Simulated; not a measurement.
Reaction 2 R1 → P1 + P2, each structure at its B3LYP-D3(BJ)/def2-SVP stationary point, reached from a drawn start (curvature not checked).
R1: H4O4Ti (SMILES [OH][Ti]([OH])([OH])[OH]), charge 0, multiplicity 1.
P1: H6O7Ti2 (SMILES [OH][Ti]([OH])([OH])[O][Ti]([OH])([OH])[OH]), charge 0, multiplicity 1.
P2: H2O (SMILES O), charge 0, multiplicity 1.

P less R. No zero-point or thermal terms; no spin–orbit coupling. One arrangement of each flexible species, with no search for the lowest.

CCSD(T) correlates only the electrons outside the noble-gas cores, so Ti 3s and 3p are frozen.

Programs: an electronic-structure code. Each number belongs to the level named beside it.

Total energies in hartree:

```json
[
 {"structure": "R1", "PBE/def2-TZVPP": "-1152.622847", "B3LYP/def2-TZVPP": "-1153.163878", "CCSD(T)/def2-SVP": "-1150.962121"},
 {"structure": "P1", "PBE/def2-TZVPP": "-2228.874939", "B3LYP/def2-TZVPP": "-2229.867956", "CCSD(T)/def2-SVP": "-2225.774356"},
 {"structure": "P2", "PBE/def2-TZVPP": "-76.380213", "B3LYP/def2-TZVPP": "-76.466550", "CCSD(T)/def2-SVP": "-76.174829"}
]
```

Q: Work out the reaction energy at each level in kJ/mol (1 hartree = 2625.49964 kJ/mol), and say how far PBE/def2-TZVPP lies from CCSD(T)/def2-SVP.

A: 
- PBE/def2-TZVPP: (-2228.874939) + (-76.380213) − 2 × (-1152.622847) = -0.009458 hartree = -24.8 kJ/mol
- B3LYP/def2-TZVPP: (-2229.867956) + (-76.466550) − 2 × (-1153.163878) = -0.006750 hartree = -17.7 kJ/mol
- CCSD(T)/def2-SVP: (-2225.774356) + (-76.174829) − 2 × (-1150.962121) = -0.024943 hartree = -65.5 kJ/mol
PBE/def2-TZVPP less CCSD(T)/def2-SVP: 40.7 kJ/mol. CCSD(T)/def2-SVP is only the level counted from, and no exact or measured value. The difference mixes the change of method with that of basis: def2-SVP is small for correlated energies, so the difference doesn't measure PBE's own error.
